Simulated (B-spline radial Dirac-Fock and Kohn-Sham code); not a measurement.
**Diagram lines of Es⁴⁺**

System: Es⁴⁺, configuration [Rn] 5f9, inside a Watson sphere of charge -4 and radius 2.4 Å (a model of the Madelung potential; inside it an electron's potential energy is raised by 24.0 eV).

Input of the calculation (task.json; shells as n, l, electrons):

```json
{"items": [{
  "Z": 99,
  "q": 4,
  "cfg": [[1, 0, 2], [2, 0, 2], [2, 1, 6], [3, 0, 2], [3, 1, 6], [3, 2, 10], [4, 0, 2], [4, 1, 6], [4, 2, 10], [4, 3, 14], [5, 0, 2], [5, 1, 6], [5, 2, 10], [5, 3, 9], [6, 0, 2], [6, 1, 6]],
  "A": 252,
  "rrms": 5.8505,
  "watson": [-4, 2.4],
  "do": ["binding"]
}]}
```

Run with: `python xray_run.py task.json out`

These are calculated numbers from a radial finite-basis atomic code; the model is relaxed Dirac-Fock hole states (ΔSCF) with Breit and QED corrections and a finite nucleus. A line energy is the difference of two single-hole energies; the list is a selection of electric-dipole transitions between resolved j subshells. Correlation energy is missing from these numbers.

| line | energy (keV) | wavelength (Å) |
| --- | --- | --- |
| Kβ2' (K-N3) | 137.051 | 0.090465 |
| Kβ2'' (K-N2) | 136.698 | 0.090699 |
| Kβ1 (K-M3) | 133.122 | 0.093136 |
| Kβ3 (K-M2) | 131.825 | 0.094052 |
| Kα1 (K-L3) | 118.009 | 0.10506 |
| Kα2 (K-L2) | 112.528 | 0.11018 |
| Lγ4 (L1-O3) | 26.524 | 0.46743 |
| Lγ6 (L2-O4) | 25.719 | 0.48208 |
| Lγ3 (L1-N3) | 25.452 | 0.48714 |
| Lγ2 (L1-N2) | 25.098 | 0.49400 |
| Lγ1 (L2-N4) | 24.831 | 0.49932 |
| Lγ5 (L2-N1) | 23.975 | 0.51714 |
| Lβ3 (L1-M3) | 21.522 | 0.57608 |
| Lβ1 (L2-M4) | 21.245 | 0.58360 |
| Lβ5 (L3-O5) | 20.251 | 0.61224 |
| Lβ4 (L1-M2) | 20.225 | 0.61303 |
| Lβ7 (L3-O1) | 19.944 | 0.62166 |
| Lβ2 (L3-N5) | 19.412 | 0.63869 |
| Lβ15 (L3-N4) | 19.349 | 0.64077 |
| Lη (L2-M1) | 18.875 | 0.65687 |
| Lβ6 (L3-N1) | 18.494 | 0.67042 |
| Lα1 (L3-M5) | 16.012 | 0.77434 |
| Lα2 (L3-M4) | 15.763 | 0.78654 |
| Lℓ (L3-M1) | 13.394 | 0.92570 |
| Mγ (M3-N5) | 4.2995 | 2.8837 |
| Mβ (M4-N6) | 4.0550 | 3.0576 |
| Mα1 (M5-N7) | 3.8235 | 3.2427 |
| Mα2 (M5-N6) | 3.8067 | 3.2570 |
| Mζ1 (M5-N3) | 3.0309 | 4.0907 |
| Mζ2 (M4-N2) | 2.9256 | 4.2379 |
